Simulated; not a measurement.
Nudged elastic band run: CHBrOSi

The input (input.yaml):

```yaml
crystal:
  periodic: [false, false, false]
  atoms:
    - { symbol: O, position_ang: [0.888756, 0.737489, 0.833676] }
    - { symbol: C, position_ang: [0.439641, 0.024568, -0.110751] }
    - { symbol: Si, position_ang: [-0.01205, -1.023807, -1.420946] }
    - { symbol: Br, position_ang: [-1.896156, -1.402327, -0.077315] }
    - { symbol: H, position_ang: [0.579809, 1.664077, 0.775326] }
basis:
  gaussian: { orbitals: def2-SVP }
hamiltonian:
  xc: pbe0
  dispersion: d4
neb:
  order_check: false
  images: 5
  f_tol: 0.05
  max_iterations: 60
  initial_path: idpp
  spring: 0.5
  final_atoms:
    - { symbol: O, position_ang: [0.51345387, 1.27572167, 0.37281132] }
    - { symbol: C, position_ang: [0.32137335, 0.19400229, -0.25544034] }
    - { symbol: Si, position_ang: [0.11541053, -1.20612683, -1.26367895] }
    - { symbol: Br, position_ang: [-1.90440217, -1.39178346, -0.08748083] }
    - { symbol: H, position_ang: [0.95416442, 1.12818633, 1.23377881] }
```

Launched with:

```bash
$ dft run input.yaml --threads 1 --pin off --max-ram 2048MiB --backend cpu --events-out ev --progress --plain --runs-dir out
```

Output, in part (warnings, iteration lines, the closing report on the highest movable image, with atoms numbered from 0):

```
NEB end point (image 0): max|allowed force component| = 5.993e-3 eV/Å (the criterion of neb.relax_end_points is 1.000e-2)
NEB end point (image 6): max|allowed force component| = 4.184e-3 eV/Å (the criterion of neb.relax_end_points is 1.000e-2)
NEB iter   1: max|band force component| = 2.369e0 eV/Å  barrier→ = 1.1220 eV  barrier← = 1.1220 eV  Δτ_max = 0.0889 Å  (234 SCF iters)
NEB iter   2: max|band force component| = 6.427e-1 eV/Å  barrier→ = 0.9471 eV  barrier← = 0.9471 eV  Δτ_max = 0.0399 Å  (173 SCF iters)
NEB iter   3: max|band force component| = 5.503e-1 eV/Å  barrier→ = 0.9144 eV  barrier← = 0.9144 eV  Δτ_max = 0.0694 Å  (152 SCF iters)
NEB iter   4: max|band force component| = 4.497e-1 eV/Å  barrier→ = 0.8846 eV  barrier← = 0.8846 eV  CI = image 3  Δτ_max = 0.2000 Å  (171 SCF iters)
NEB iter   5: max|band force component| = 4.954e-1 eV/Å  barrier→ = 0.8293 eV  barrier← = 0.8292 eV  CI = image 3  Δτ_max = 0.1016 Å  (172 SCF iters)
NEB iter   6: max|band force component| = 4.693e-1 eV/Å  barrier→ = 0.7898 eV  barrier← = 0.7898 eV  CI = image 3  Δτ_max = 0.1004 Å  (165 SCF iters)
NEB iter   7: max|band force component| = 5.522e-1 eV/Å  barrier→ = 0.7430 eV  barrier← = 0.7430 eV  CI = image 3  Δτ_max = 0.0501 Å  (169 SCF iters)
NEB iter   8: max|band force component| = 5.794e-1 eV/Å  barrier→ = 0.7179 eV  barrier← = 0.7179 eV  CI = image 3  Δτ_max = 0.0501 Å  (147 SCF iters)
NEB iter   9: max|band force component| = 5.990e-1 eV/Å  barrier→ = 0.6915 eV  barrier← = 0.6915 eV  CI = image 3  Δτ_max = 0.1003 Å  (149 SCF iters)
NEB iter  10: max|band force component| = 6.207e-1 eV/Å  barrier→ = 0.6403 eV  barrier← = 0.6403 eV  CI = image 3  Δτ_max = 0.2000 Å  (150 SCF iters)
NEB iter  11: max|band force component| = 5.018e0 eV/Å  barrier→ = 0.9582 eV  barrier← = 0.9582 eV  CI = image 1  Δτ_max = 0.0997 Å  (165 SCF iters)
NEB iter  12: max|band force component| = 4.177e0 eV/Å  barrier→ = 0.5890 eV  barrier← = 0.5890 eV  CI = image 1  Δτ_max = 0.2000 Å  (164 SCF iters)
NEB iter  13: max|band force component| = 3.653e0 eV/Å  barrier→ = 0.5724 eV  barrier← = 0.5724 eV  CI = image 1  Δτ_max = 0.2000 Å  (165 SCF iters)
NEB iter  14: max|band force component| = 2.817e0 eV/Å  barrier→ = 0.4762 eV  barrier← = 0.4762 eV  CI = image 1  Δτ_max = 0.2000 Å  (163 SCF iters)
NEB iter  15: max|band force component| = 2.062e0 eV/Å  barrier→ = 0.3897 eV  barrier← = 0.3897 eV  CI = image 3  Δτ_max = 0.2000 Å  (149 SCF iters)
NEB iter  16: max|band force component| = 1.021e0 eV/Å  barrier→ = 0.4400 eV  barrier← = 0.4400 eV  CI = image 3  Δτ_max = 0.1991 Å  (160 SCF iters)
NEB iter  17: max|band force component| = 6.730e-1 eV/Å  barrier→ = 0.4421 eV  barrier← = 0.4421 eV  CI = image 3  Δτ_max = 0.1805 Å  (159 SCF iters)
NEB iter  18: max|band force component| = 6.699e-1 eV/Å  barrier→ = 0.4285 eV  barrier← = 0.4285 eV  CI = image 3  Δτ_max = 0.0931 Å  (154 SCF iters)
NEB iter  19: max|band force component| = 4.380e-1 eV/Å  barrier→ = 0.4290 eV  barrier← = 0.4290 eV  CI = image 3  Δτ_max = 0.0373 Å  (146 SCF iters)
NEB iter  20: max|band force component| = 2.640e-1 eV/Å  barrier→ = 0.4282 eV  barrier← = 0.4282 eV  CI = image 3  Δτ_max = 0.0217 Å  (136 SCF iters)
NEB iter  21: max|band force component| = 1.629e-1 eV/Å  barrier→ = 0.4276 eV  barrier← = 0.4276 eV  CI = image 3  Δτ_max = 0.0126 Å  (135 SCF iters)
NEB iter  22: max|band force component| = 5.511e-2 eV/Å  barrier→ = 0.4271 eV  barrier← = 0.4271 eV  CI = image 3  Δτ_max = 0.0105 Å  (134 SCF iters)
NEB iter  23: max|band force component| = 2.061e-2 eV/Å  barrier→ = 0.4270 eV  barrier← = 0.4270 eV  CI = image 3  Δτ_max = 0.0000 Å  (273 SCF iters)
Total energy: -80993.36481400 eV, -2976.4512576402 hartree
Atom 0 at     0.831397     0.865868     0.370827 Å, force    -0.004660    -0.001389     0.000053 eV/Å
Atom 1 at     0.254817    -0.176249    -0.208285 Å, force     0.000216    -0.000095    -0.000267 eV/Å
Atom 2 at     0.387435    -1.559911    -1.258696 Å, force     0.000761     0.004348     0.003139 eV/Å
Atom 3 at    -1.685042    -0.486301     0.172885 Å, force    -0.000205    -0.000112    -0.000132 eV/Å
Atom 4 at     0.211393     1.356593     0.923260 Å, force     0.003888    -0.002752    -0.002794 eV/Å
Dipole moment:    -0.056990     0.264081     0.210534 e Å
```

It converged. Another band between the same ends (5 images) ends at a top of the same energy, where a vibrational analysis finds 1 clearly imaginary mode.

Final band:

| image | path coordinate (Å) | energy (eV) |
| --- | --- | --- |
| 0 | 0.00 | 0.00 |
| 1 | 0.48 | 0.06 |
| 2 | 0.96 | 0.27 |
| 3 | 1.44 | 0.43 |
| 4 | 1.92 | 0.27 |
| 5 | 2.39 | 0.06 |
| 6 | 2.87 | 0.00 |

Time of the run: 5.3 min on 1 CPU thread of a shared host.
